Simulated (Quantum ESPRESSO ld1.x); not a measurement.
ld1.x (Quantum ESPRESSO 7.5) input

```
 &input
    atom='Am',
    iswitch=1,
    rel=1,
    lsd=1,
    dft='SLA-VWN',
    config='[Kr] 4d10',
    verbosity='high',
    prefix='ld1',
    max_out_wfc=37,
    file_charge='ld1.rho',
 /
```

Command: `OMP_NUM_THREADS=1 ld1.x < ld1.in > ld1.out`

Output:

```
     Program LD1 v.7.5 starts

     --------------------------- All-electron run ----------------------------

     scalar relativistic calculation

     atomic number is 95.00
     dft =SLA-VWN   lsd =1 sic =0 latt =0  beta=0.20 tr2=1.0E-14
     Exchange-correlation= SLA-VWN
                           (   1   2   0   0   0   0   0)
     mesh =2145 r(mesh) =  99.29777 a.u. xmin = -8.00 dx = 0.00800
     1 Ry =  13.60569312 eV, c = 137.03599908

     n l     nl                  e(Ry)          e(Ha)          e(eV)
     1 0     1S 1( 1.00)   -9401.663653765   -4700.831826883-127916.1505187
     2 0     2S 1( 1.00)   -1919.685886023    -959.842943011 -26118.6570578
     2 1     2P 1( 3.00)   -1606.102352747    -803.051176373 -21852.1357356
     3 0     3S 1( 1.00)    -616.042645923    -308.021322962  -8381.6871911
     3 1     3P 1( 3.00)    -529.302939981    -264.651469990  -7201.5333705
     4 0     4S 1( 1.00)    -269.243153618    -134.621576809  -3663.2397236
     4 1     4P 1( 3.00)    -238.401771416    -119.200885708  -3243.6213419
     3 2     3D 1( 5.00)    -459.188093158    -229.594046579  -6247.5722812
     4 2     4D 1( 5.00)    -210.832772371    -105.416386185  -2868.5260011
     1 0     1S 2( 1.00)   -9401.663653765   -4700.831826883-127916.1505187
     2 0     2S 2( 1.00)   -1919.685886023    -959.842943011 -26118.6570578
     2 1     2P 2( 3.00)   -1606.102352747    -803.051176373 -21852.1357356
     3 0     3S 2( 1.00)    -616.042645923    -308.021322962  -8381.6871911
     3 1     3P 2( 3.00)    -529.302939981    -264.651469990  -7201.5333705
     4 0     4S 2( 1.00)    -269.243153618    -134.621576809  -3663.2397236
     4 1     4P 2( 3.00)    -238.401771416    -119.200885708  -3243.6213419
     3 2     3D 2( 5.00)    -459.188093158    -229.594046579  -6247.5722812
     4 2     4D 2( 5.00)    -210.832772371    -105.416386185  -2868.5260011

     final scf error:  1.0E-16 reached in  41 iterations

     Etot =  -57511.737901 Ry,  -28755.868950 Ha, -782487.056846 eV
     Total magnetization:    0.00 Bohr mag.

     Ekin =   69322.298717 Ry,   34661.149358 Ha,  943177.922920 eV
     Encl = -138470.191911 Ry,  -69235.095955 Ha,-1883982.937820 eV
     Eh   =   12410.451124 Ry,    6205.225562 Ha,  168852.789514 eV
     Exc  =    -774.295831 Ry,    -387.147915 Ha,  -10534.831459 eV

     normalization and overlap integrals

     s(1S/1S) =  1.000000  <r> =   0.0130  <r2> =    0.0002  r(max) =   0.0076
     s(1S/2S) = -0.058804
     s(1S/3S) = -0.025798
     s(1S/4S) = -0.014082
     s(2S/2S) =  1.000000  <r> =   0.0545  <r2> =    0.0035  r(max) =   0.0459
     s(2S/3S) = -0.017101
     s(2S/4S) = -0.008848
     s(2P/2P) =  1.000000  <r> =   0.0513  <r2> =    0.0032  r(max) =   0.0397
     s(2P/3P) = -0.012766
     s(2P/4P) = -0.006427
     s(3S/3S) =  1.000000  <r> =   0.1400  <r2> =    0.0224  r(max) =   0.1298
     s(3S/4S) = -0.006630
     s(3P/3P) =  1.000000  <r> =   0.1446  <r2> =    0.0243  r(max) =   0.1329
     s(3P/4P) = -0.005525
     s(4S/4S) =  1.000000  <r> =   0.2865  <r2> =    0.0924  r(max) =   0.2797
     s(4P/4P) =  1.000000  <r> =   0.3035  <r2> =    0.1043  r(max) =   0.2959
     s(3D/3D) =  1.000000  <r> =   0.1315  <r2> =    0.0201  r(max) =   0.1088
     s(3D/4D) = -0.004152
     s(4D/4D) =  1.000000  <r> =   0.3037  <r2> =    0.1055  r(max) =   0.2935
     s(1S/1S) =  1.000000  <r> =   0.0130  <r2> =    0.0002  r(max) =   0.0076
     s(1S/2S) = -0.058804
     s(1S/3S) = -0.025798
     s(1S/4S) = -0.014082
     s(2S/2S) =  1.000000  <r> =   0.0545  <r2> =    0.0035  r(max) =   0.0459
     s(2S/3S) = -0.017101
     s(2S/4S) = -0.008848
     s(2P/2P) =  1.000000  <r> =   0.0513  <r2> =    0.0032  r(max) =   0.0397
     s(2P/3P) = -0.012766
     s(2P/4P) = -0.006427
     s(3S/3S) =  1.000000  <r> =   0.1400  <r2> =    0.0224  r(max) =   0.1298
     s(3S/4S) = -0.006630
     s(3P/3P) =  1.000000  <r> =   0.1446  <r2> =    0.0243  r(max) =   0.1329
     s(3P/4P) = -0.005525
     s(4S/4S) =  1.000000  <r> =   0.2865  <r2> =    0.0924  r(max) =   0.2797
     s(4P/4P) =  1.000000  <r> =   0.3035  <r2> =    0.1043  r(max) =   0.2959
     s(3D/3D) =  1.000000  <r> =   0.1315  <r2> =    0.0201  r(max) =   0.1088
     s(3D/4D) = -0.004152
     s(4D/4D) =  1.000000  <r> =   0.3037  <r2> =    0.1055  r(max) =   0.2935

     ------------------------ End of All-electron run ------------------------
```

Run on one thread of a shared host, so times are rough (Intel(R) Xeon(R) Processor @ 2.60GHz): 0.94 s of CPU time, 0.96 s wall, 41 iterations on 2145 mesh points.
